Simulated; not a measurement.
Polarisability of neutral mendelevium, [Rn] 5f13 7s2, at imaginary frequency. Method: scalar-relativistic Kohn-Sham, LDA (Slater exchange, Perdew-Wang correlation), spin-polarised, spherical densities, finite nucleus; open shells are filled with parallel spins first (spin-orbit coupling, left out, can overturn this in heavy ions); Fermi nuclear charge, rms radius 5.89 fm (estimated from 0.836 A^(1/3) + 0.57 fm); computed with a radial shooting solver on a logarithmic mesh with Libxc functionals. Response by self-consistent Sternheimer equations with the Hartree and adiabatic LDA kernel, the relativistic mass of each level held fixed and spin-orbit coupling left out.

w (hartree),alpha1(iw) (bohr^3)
0.00266,105.2
0.0143,104.3
0.0360,99.54
0.0697,87.06
0.118,66.95
0.186,45.68
0.280,29.14
0.413,18.36
0.605,11.79
0.892,7.691
1.35,4.914
2.12,2.904
3.59,1.476
6.94,0.5661
17.5,0.1254

Static values: alpha1 = 105.2 bohr^3 (15.59 angstrom^3; uncoupled 184.1). C6 = 1417, triple-dipole C9 = 104500 atomic units. One-pole (London) frequency 4 C6 / (3 alpha1^2) = 0.171 hartree, against 0.157 for minus the highest occupied eigenvalue. Recommended static value: 109 bohr^3 (Schwerdtfeger and Nagle, 2023 table).

Cost: the run behind this took 3.9 s of wall time on one thread (processor not recorded).
